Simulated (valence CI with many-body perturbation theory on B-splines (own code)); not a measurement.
# Es XXVIII: key properties

Method: relativistic CI+MBPT: four valence electrons over a frozen Dirac-Fock core [Xe] 4f14, a basis of 7 s, 7 p, 8 d, 6 f, 4 g, 1 h functions for each j, with the one-electron correlation potential Σ1, the two-electron term Σ2, the three-electron term Σ3, Breit, model QED; selected CI, second order for the rest, scaled by the run's own slope (own B-spline code, finite nucleus).

The last digits are not significant, and no measured levels were compared; by estimate large intervals hold to a few tenths of a per cent, small ones and those within an open d or f shell to about a per cent. Only levels of the ground parity were solved; by the run's estimate the other parity begins above the list, which can be wrong where configurations are misplaced.

Levels are named by their leading jj configuration (3d3/2^4 stands for four electrons in 3d with j = 3/2), which in mixed levels can hold well under half, so a name can repeat and another be missing.

Rates and lifetimes use the calculated energies. Strong lines usually hold to 10 to 20 %, long lifetimes can be off by a factor of two.

(1) What is the ground level?

(2) Name the longest-lived excited levels whose lifetime is computed, and their main decay.

(3) How well does LS coupling describe the low levels?

(4) What is the ionisation energy?

Results:

(1) (5d3/2^4) J=0, composition 60 % 5d4 3P + 26 % 5d4 5D + 14 % 5d4 1S.

(2) (5d3/2^3 5d5/2) J=3 at 159670 cm⁻¹ lives 80.8 ms, mostly by M1 to (5d3/2^3 5d5/2) J=4. The lifetime of (5d3/2^3 5d5/2) J=4 is too uncertain to give, and may be longer.

(3) Among the lowest 20 levels the leading LS term, summed over configurations, holds 48 % on average. For single configurations the figures are 48 % in LS and 97 % in jj coupling. Terms mix most in the J = 4 level at 149450 cm⁻¹, where the leading one holds 28 %.

(4) 791.77 eV; NIST lists 790 ± 4 eV (theoretical).

The calculation behind this took 79 s (wall time) on one thread of Arm Neoverse V1. The host was shared, so the time is rough.
